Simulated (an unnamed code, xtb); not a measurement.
One start relaxed at several levels (xtb for GFN2-xTB, else the unnamed code in def2-TZVP; the unnamed code runs restricted): C2H6Cl2Si (intended: SMILES ClCC[SiH2]Cl), torsions set: Cl1-C2-C3-Si4 = -60 deg, C2-C3-Si4-Cl5 = 180 deg.

```xyz
11

Cl    -0.2096    -1.1442     2.0316
C     -0.7827     0.3060     1.1710
C     -0.6569     0.1020    -0.3349
Si     1.1250    -0.2118    -0.8240
Cl     1.2578    -0.4868    -2.8960
H     -0.1698     1.1742     1.4946
H     -1.8438     0.4857     1.4467
H     -1.0135     1.0089    -0.8677
H     -1.2709    -0.7676    -0.6516
H      1.6200    -1.4123    -0.1340
H      1.9442     0.9458    -0.4358
```
Charge 0, spin multiplicity 1.

Bonds are judged by distance (1.2 times the sum of covalent radii, 1.32 for bridging hydrogen, 1.5 where pieces are held stiffly; atoms across a flat four-ring of two O, N, S or halogen bridges, and doubly bridged s-block atoms, are not joined).

| level | first stationary point | lowering from it (kcal/mol) | final structure | point group | Cl–Si bonds (Å) | C–C bonds (Å) | C–Cl bonds (Å) | lowest mode (cm⁻¹) | rough cost (core-s, shared machine) |
|---|---|---|---|---|---|---|---|---|---|
| GFN2-xTB | minimum | 0.0 | same bonds | C1 | 2.018 | 1.515 | 1.784 | 32 | - |
| PBE | minimum | 0.0 | same bonds | C1 | 2.080 | 1.520 | 1.812 | 46 | 600 |
| PBE0 | minimum | 0.0 | same bonds | C1 | [?] | [?] | [?] | 46 | 1000 |

### Question
Estimate the withheld PBE0 entries.

### Answer

- PBE0, Cl–Si bonds (Å): 2.064
- PBE0, C–C bonds (Å): 1.513
- PBE0, C–Cl bonds (Å): 1.792

PBE: Another start of this set ends 0.80 kcal/mol lower at this level (same bonds; that end against this one: another conformation, Cl–C–C–Si torsions 179° against 55°; C1).
PBE0: Another start of this set ends 0.71 kcal/mol lower at this level (same bonds; that end against this one: another conformation, Cl–C–C–Si torsions 179° against 55°; C1).
